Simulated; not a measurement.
Two isomers of CH5BFNSi: A = `C=NB(F)[SiH3]`, B = `FC1NB[SiH2]1`.

Computed with an electronic-structure code on PBE0-D4/def2-TZVP structures; ΔE is electronic, products minus reactants. CCSD(T)/CBS is the MP2 limit (def2-TZVPP, def2-QZVPP) plus CCSD(T) − MP2 in def2-TZVPP, frozen cores. Functionals use def2-TZVPP. Each species was taken in one conformer, which may not be the lowest. Close contacts that the SMILES don't draw, and that count in the energies: Si···N 2.41 Å in `FC1NB[SiH2]1`.

A:

```xyz
10

C    -1.547    1.205   -1.037
N    -1.076    0.367   -0.253
B    -0.462   -0.530    0.574
F    -1.197   -1.289    1.405
Si    1.559   -0.699    0.532
H    -1.697    2.249   -0.739
H    -1.836    0.938   -2.059
H     1.965   -2.089    0.182
H     2.140   -0.379    1.866
H     2.151    0.228   -0.471
```

B:

```xyz
10

F     1.872    0.827   -0.558
C     0.507    0.817   -0.315
N    -0.150   -0.195   -1.109
B    -0.792   -1.122   -0.279
Si   -0.078   -0.094    1.298
H     0.149    1.826   -0.542
H    -0.133   -0.138   -2.121
H    -1.468   -2.027   -0.655
H     1.064   -0.602    2.101
H    -0.972    0.707    2.179
```

**Question.** Which isomer does CCSD(T)/CBS put lower? Give the gap. (Estimate.)

**Answer.** Computed: A, by 135.1 kJ/mol.

**Question.** Give E(B) − E(A) in kJ/mol with MP2/def2-TZVPP, B2PLYP, CCSD(T)/def2-TZVPP, HF/def2-TZVPP, PBE0-D4, CCSD/def2-TZVPP, r2SCAN-D4. (Best estimate.)

**Answer.** The program gave: MP2/def2-TZVPP 136.1, B2PLYP 149.8, CCSD(T)/def2-TZVPP 139.7, HF/def2-TZVPP 164.4, PBE0-D4 126.0, CCSD/def2-TZVPP 141.3, r2SCAN-D4 141.0. None reverses the order clearly.

Largest T1 diagnostic: 0.015.

The D4 term adds −3.5 kJ/mol with B3LYP and −1.5 kJ/mol with PBE0; it sums over pairs of atoms, weighted by their polarisabilities, and B3LYP, whose exchange is more repulsive, gets the larger term. From PBE to PBE0 (25 % exact exchange), in def2-TZVPP and without D4, E(B) − E(A) moves by −8.0 kJ/mol.

B3LYP here is the variant with VWN-RPA as its local correlation; programs differ in this.

Wall times of runs on species here (10 atoms): PBE0-D4/def2-TZVPP single point (2 runs), 0.85 to 3 s each; r2SCAN-D4/def2-TZVPP single point (2 runs), 1.4 to 3.6 s each; MP2/def2-QZVPP single point (2 runs), 6 to 17 s each; PBE0-D4/def2-TZVP relaxation (2 runs), 9 to 28 s each; CCSD(T)/def2-TZVPP single point (2 runs), 26 to 93 s each. They ran on 4 threads of AMD EPYC 9R45 or Arm Neoverse V2. The hosts were shared, so the times are rough. The program was a development build.
